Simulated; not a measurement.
Reactions of `[F][AlH2]`.

Computed with an electronic-structure code on PBE0-D4/def2-TZVP structures; ΔE is electronic, products minus reactants. CCSD(T)/CBS is the MP2 limit (def2-TZVPP, def2-QZVPP) plus CCSD(T) − MP2 in def2-TZVPP, frozen cores. This one scheme is used for every species. Double bonds are as drawn, so ΔE can hold a change between cis and trans. Functionals use def2-TZVPP. def2 core potentials past Kr. For Br, I, In, Se outer-core shells are correlated without core-valence functions, which leaves a few kJ/mol of doubt a bond. Scalar relativity is left out up to krypton. Each species was taken in one conformer, which may not be the lowest. Close contacts that the SMILES don't draw, and that count in the energies: Al···F 2.01 Å in `CB(F)[NH][AlH2]`.

| reaction | CCSD/CBS(def2) (eV) | ωB97X-V (eV) | PBE-D4 (eV) | ωB97M-V (eV) |
| --- | --- | --- | --- | --- |
| `[F][AlH2]` + `CC(C)N` → `CC(C)[NH][AlH2]` + H–F | 0.96 | 0.97 | 0.87 | 0.96 |
| `[F][AlH2]` + `[SiH3]S` → `[AlH2][S][SiH3]` + H–F | 0.66 | 0.69 | 0.57 | 0.67 |
| `[F][AlH2]` + `C#C[O][AlH][CH3]` → `[CH3][AlH][AlH][F]` + `C#CO` | 1.70 | 1.68 | 1.49 | 1.78 |
| `[F][AlH2]` + `C=[CH][In]([F])[F]` → `C=[CH][AlH][F]` + `[F][InH][F]` | -0.23 | -0.27 | -0.27 | -0.29 |
| `[F][AlH2]` + `COB(O)O[SiH3]` → `O[B](O[SiH3])[AlH][F]` + CH₃OH | 1.63 | 1.59 | 1.40 | 1.63 |
| `[F][AlH2]` + `O[SiH](I)CF` → `O[SiH]([AlH2])CF` + `FI` | 4.86 | 4.67 | 4.43 | 4.79 |
| `[F][AlH2]` + `C[SeH]` → `C[Se][AlH2]` + H–F | 0.69 | 0.74 | 0.58 | 0.72 |
| `[F][AlH2]` + `CB(N)F` → `CB(F)[NH][AlH2]` + H–F | 1.00 | 1.03 | 1.00 | 1.01 |
| `[F][AlH2]` + `F[CH]([AlH2])[SiH3]` → `[F][AlH][CH](F)[SiH3]` + `[AlH3]` | 0.00 | -0.01 | 0.00 | -0.01 |
| `[F][AlH2]` + `F/C(Br)=C\[SiH3]` → `F/[C]([AlH2])=C\[SiH3]` + `FBr` | 3.88 | 3.72 | 3.61 | 3.73 |

Task: Give the CCSD(T)/CBS values in the same order. (An estimate is asked.)

Result: Computed: 0.92, 0.62, 1.69, -0.22, 1.59, 4.83, 0.65, 0.96, 0.00, 3.85 eV.

Largest T1 diagnostic: 0.017, for `[F][InH][F]`.

Wall times of runs on species here (2 to 15 atoms): PBE-D4/def2-TZVPP single point (28 runs), 0.2 to 4.3 s each on 2 to 4 threads, plus one NVIDIA H100 GPU for one of the runs; B97M-V/def2-TZVPP single point (23 runs), 0.45 to 14 s each on 2 to 4 threads; MP2/def2-QZVPP single point (20 runs), 3.4 to 48 s each on 2 to 4 threads, plus one NVIDIA H100 GPU for one of the runs; PBE0-D4/def2-TZVP vibrational analysis (23 runs), 1.2 s to 4.3 min each on 2 to 4 threads. They ran on various AMD EPYC, Arm Neoverse and Intel Xeon processors (where recorded). Some hosts and some GPUs were shared, and the program was a development build.
